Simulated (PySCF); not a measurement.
One molecule, one basis, several functionals.

Compound: C₃H₈Ge.
SMILES: `C1[CH2][GeH2][CH2]1`

PySCF, pcSseg-2 basis, density fitting, gas phase, PBE0-D3(BJ)/def2-SVP geometry. One functional is left out:

```
functional  exact exchange (%)  HOMO energy (eV)  LUMO energy (eV)  dipole moment (D)
     B97-D                   0             -6.57             -0.41              0.476
      BLYP                   0             -6.47             -0.43              0.457
      BP86                   0             -6.70             -0.49              0.480
       LDA                   0             -6.71             -0.67              0.461
      OPBE                   0             -6.56             -0.34              0.445
       PBE                   0             -6.60             -0.50              0.466
     B3LYP                  20             -7.57              0.01              0.391
     B97-2                  21             -7.52              0.26              0.400
  mPW1PW91                  25             -7.80              0.25              0.394
 BHandHLYP                  50             -8.85              0.92              0.305
```

Problem. Predict the row of PBE0 (25 % exact exchange) by straight lines through the other rows, and check it.

Solution. 
```tsv
property	line	computed	computed − line	mPW1PW91 (25 %), for comparison
HOMO energy (eV)	-7.74	-7.78	-0.04	-7.80
LUMO energy (eV)	0.24	0.25	+0.01	0.25
dipole moment (D)	0.385	0.392	+0.007	0.394
```

Problem. Which of these properties follows the share of exact exchange most closely, and which least?

Solution. Most closely the HOMO energy, least the LUMO energy; the correlations over the tabulated rows are HOMO energy -0.995, dipole moment -0.981, LUMO energy 0.979. The HOMO energy moves by -0.455 eV for every 10 %. Functionals with the same share still differ in their other parts: at 0 % BLYP and LDA differ by 0.24 eV in it.

Timing: 11 timed runs behind this (inputs of 12 atoms) needed 26 to 58 s of wall time each (median 51 s), on one thread of Arm Neoverse V1 or Intel Xeon 6975P-C. Of these: B97-2/pcSseg-2 NMR shielding, 26 s; PBE0/pcSseg-2 NMR shielding, 35 s; B3LYP/pcSseg-2 NMR shielding, 38 s; LDA/pcSseg-2 NMR shielding, 53 s; BP86/pcSseg-2 NMR shielding, 55 s; OPBE/pcSseg-2 NMR shielding, 58 s. The times give a sense of scale, and aren't a controlled comparison. The hosts were shared, so the times are rough.
